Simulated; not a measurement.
Reactions of CCl₃NOSi, SMILES `O=C=N[Si](Cl)(Cl)Cl`.

Program: an electronic-structure code. Geometries: PBE0-D4/def2-TZVP. ΔE: electronic, gas phase. CBS: MP2 limit from def2 TZ/QZ plus the TZ coupled-cluster correction, frozen cores. This one scheme is used for every species. Functionals use def2-TZVPP. B3LYP here is the variant with VWN-RPA as its local correlation; programs differ in this. Elements past krypton have def2 core potentials. For I outer-core shells are correlated without core-valence functions, which leaves a few kJ/mol of doubt a bond. Each species was taken in one conformer, which may not be the lowest. Close contacts that the SMILES don't draw, and that count in the energies: Al···Cl 2.52 Å in `[SiH3][CH](Cl)[AlH][SH]`.

```tsv
reaction	ωB97X-V (kJ/mol)	B3LYP-D4 (kJ/mol)	B2PLYP (kJ/mol)	ωB97M-V (kJ/mol)
`O=C=N[Si](Cl)(Cl)Cl` + `F[CH]([SiH3])[AlH][SH]` → `O=C=N[Si](F)(Cl)Cl` + `[SiH3][CH](Cl)[AlH][SH]`	-105	-105	-110	-109
`O=C=N[Si](Cl)(Cl)Cl` + `FB[SiH3]` → `FB[Si](Cl)(Cl)Cl` + `O=C=N[SiH3]`	2	0	-1	3
`O=C=N[Si](Cl)(Cl)Cl` + HI → `Cl[Si](Cl)(Cl)I` + `N=C=O`	21	21	24	20
`O=C=N[Si](Cl)(Cl)Cl` + `N#CB(F)F` → `N#C[Si](Cl)(Cl)Cl` + `O=C=NB(F)F`	2	1	1	1
`O=C=N[Si](Cl)(Cl)Cl` + H₂S → `S[Si](Cl)(Cl)Cl` + `N=C=O`	35	37	38	34
`O=C=N[Si](Cl)(Cl)Cl` + `OB(O)O` → `OB(O)O[Si](Cl)(Cl)Cl` + `N=C=O`	-16	-16	-13	-16
`O=C=N[Si](Cl)(Cl)Cl` + NH₃ → `N[Si](Cl)(Cl)Cl` + `N=C=O`	22	26	25	22
```

Q: Give the CCSD(T)/CBS values in the same order. (An estimate is asked.)

A: Computed: -118, 2, 15, 3, 35, -15, 25 kJ/mol.

Largest T1 diagnostic: 0.018, for `N=C=O`.

Wall times of runs on species here (2 to 11 atoms): PBE0-D4/def2-TZVPP single point (19 runs), 0.25 to 5.5 s each on 2 to 4 threads, plus one NVIDIA H100 GPU for one of the runs; PBE0-D4/def2-TZVP vibrational analysis (16 runs), 2.9 s to 4 min each on 2 to 4 threads. They ran on various AMD EPYC, Arm Neoverse and Intel Xeon processors (where recorded). Some hosts and some GPUs were shared, so the times are rough. The program was a development build.
